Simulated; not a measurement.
Reactions of `N[SiH2][CH2][GeH3]`.

Isolated molecules relaxed with PBE0-D4/def2-TZVP; ΔE leaves out vibrations. CCSD(T)/CBS adds triple-zeta CCSD(T) − MP2 to the extrapolated MP2 energy (def2 sets, frozen cores). This one scheme is used for every species. For Ge outer-core shells are correlated without core-valence functions, which leaves a few kJ/mol of doubt a bond. Scalar relativity is left out up to krypton. One conformer a species, not always the lowest.

```
                                                                reaction  CCSD/CBS(def2) (kJ/mol)
`N[SiH2][CH2][GeH3]` + `[OH][GeH3]` → `N[SiH2][O][GeH3]` + `[CH3][GeH3]`                     -120
         `N[SiH2][CH2][GeH3]` + `NCBCl` → `N[CH2][GeH3]` + `N[SiH2]CBCl`                       -3
                 `N[SiH2][CH2][GeH3]` + H–F → `F[CH2][GeH3]` + `N[SiH3]`                      125
`N[SiH2][CH2][GeH3]` + `[AlH2][SH]` → `N[SiH2][S][AlH2]` + `[CH3][GeH3]`                      -67
```

(1) Give the CCSD(T)/CBS values in the same order. (Best estimate.)

Largest T1 diagnostic: 0.012, for `N[SiH2][O][GeH3]`.

## Answers

(1) The program gave: -117, -3, 128, -68 kJ/mol.

Wall times of runs on species here (2 to 13 atoms): PBE0-D4/def2-TZVP relaxation (12 runs), 0.76 s to 3.4 min each; PBE0-D4/def2-TZVP vibrational analysis (9 runs), 1.2 s to 3.6 min each. They ran on 2 to 4 threads of various Arm Neoverse and Intel Xeon processors (where recorded). Some hosts were shared, so the times are rough. The program was a development build.
